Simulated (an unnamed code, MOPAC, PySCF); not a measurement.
C44 fullerene with 8 fused pentagon pairs (ring spiral 1 2 4 7 9 12 13 16 18 21 23 24), neutral singlet in the gas phase. 

Z-matrix (Å, degrees):
```
C
C 1 1.3749
C 2 1.4586 1 119.61
C 3 1.4034 2 108.60 1 146.69
C 3 1.4155 4 118.62 2 140.39
C 5 1.4070 3 117.78 4 -6.45
C 6 1.4167 5 122.76 3 -8.50
C 7 1.4084 6 117.99 5 16.88
C 8 1.4376 7 118.40 6 -140.02
C 9 1.3794 8 119.97 7 8.53
C 10 1.4340 9 122.06 8 -1.69
C 11 1.3882 10 118.80 9 -6.41
C 12 1.4560 11 118.76 10 143.17
C 13 1.4070 12 108.31 11 -140.98
C 13 1.4155 14 117.78 6 -137.02
C 15 1.4034 13 118.62 14 -6.44
C 14 1.4167 13 122.76 15 -8.50
C 17 1.4083 14 117.99 13 16.88
C 18 1.4376 17 118.40 14 -140.02
C 19 1.3794 18 119.97 17 8.52
C 20 1.4340 19 122.06 18 -1.69
C 21 1.3882 20 118.80 19 -6.41
C 1 1.4586 2 119.61 3 -137.44
C 23 1.4034 1 108.59 2 146.69
C 23 1.4155 24 118.62 20 139.99
C 25 1.4070 23 117.78 24 -6.44
C 26 1.4167 25 122.76 23 -8.50
C 27 1.4084 26 117.99 25 16.88
C 28 1.4376 27 118.40 26 -140.02
C 29 1.3794 28 119.97 27 8.53
C 30 1.4340 29 122.06 28 -1.70
C 31 1.3882 30 118.80 29 -6.41
C 32 1.4560 31 118.76 30 143.17
C 33 1.4070 32 108.31 31 -140.98
C 33 1.4155 34 117.78 26 -137.02
C 35 1.4034 33 118.62 34 -6.44
C 34 1.4167 33 122.76 35 -8.50
C 37 1.4084 34 117.99 33 16.88
C 38 1.4376 37 118.40 34 -140.02
C 39 1.3794 38 119.97 37 8.52
C 40 1.4340 39 122.06 38 -1.69
C 41 1.3882 40 118.80 39 -6.41
C 15 1.4586 16 108.59 18 -127.19
C 43 1.3749 15 119.61 16 146.69
```
Charge 0, multiplicity 1.

All levels are single points at this geometry (GFN2-xTB); Pople sets use spherical d functions. Orbital energies aren't observables, and empty levels follow the basis.

PM7 in MOPAC gives HOMO (eV) = -9.45.

Task: Estimate the HOMO (eV) from each of these levels: B3LYP-D3(BJ)/def2-SVP in the unnamed code; PBE-D3(BJ)/def2-SVP in the unnamed code; HF/STO-3G in PySCF; AM1 in MOPAC; PM3 in MOPAC; PM6 in MOPAC.

Result: 
| level | HOMO (eV) |
|---|---|
| B3LYP-D3(BJ)/def2-SVP in the unnamed code | -6.14 |
| PBE-D3(BJ)/def2-SVP in the unnamed code | -5.61 |
| HF/STO-3G in PySCF | -5.05 |
| AM1 in MOPAC | -9.42 |
| PM3 in MOPAC | -9.27 |
| PM6 in MOPAC | -9.43 |
